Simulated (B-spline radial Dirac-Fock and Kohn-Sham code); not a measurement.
Calculated with a B-spline atomic structure program, using Dirac-Fock energy differences between relaxed states, corrected for Breit and QED terms. The model has no electron correlation.

Q: An atom or ion in its tabulated ground configuration has these computed binding energies (the last is its least bound level). Which is it?

| level | binding energy (eV) |
| --- | --- |
| L2 | 20356.9 |
| M1 | 6257.1 |
| M3 | 5166.6 |
| M4 | 4622.4 |
| M5 | 4470.5 |
| N2 | 2275.8 |
| N6,7 | 1463.0 |

A: Ac³⁵⁺: Z = 89 with 54 electrons, [Kr] 4d10 4f8.

Q: An atom or ion in its tabulated ground configuration has these computed binding energies (the last is its least bound level). Which is it?

```
level  binding energy (eV)
    K              50948.6
   L2               9991.7
   L3               9341.8
   M1               3841.3
   M2               3667.1
   M3               3512.1
 M4,5               3259.3
```

A: Eu⁴²⁺: Z = 63 with 21 electrons, [Ar] 3d3. The hydrogen-like estimate √(E/Ry) = 61.2 for the K level lies 1.8 below Z (screening lowers it, relativity raises it); the outermost level, at 3259.3 eV, fixes the charge.

Q: Identify the element and charge state from the binding energies below (tabulated ground configuration; the least bound level is included).

```
level  binding energy (eV)
    K              56368.0
   L1              11556.8
   L2              11104.8
   L3              10303.4
   M2               4057.0
   M3               3865.9
 M4,5               3581.1
```

A: Dy⁴⁴⁺: Z = 66 with 22 electrons, [Ar] 3d4. The hydrogen-like estimate √(E/Ry) = 64.4 for the K level lies 1.6 below Z (screening lowers it, relativity raises it); the outermost level, at 3581.1 eV, fixes the charge.

Q: Identify the element and charge state from the binding energies below (tabulated ground configuration; the least bound level is included).

```csv
level,binding energy (eV)
L2,13200.9
L3,11687.7
M2,3610.9
M4,2845.8
N1,1415.5
N3,1215.0
"N6,7",789.3
```

A: Os²⁵⁺: Z = 76 with 51 electrons, [Kr] 4d10 4f5.
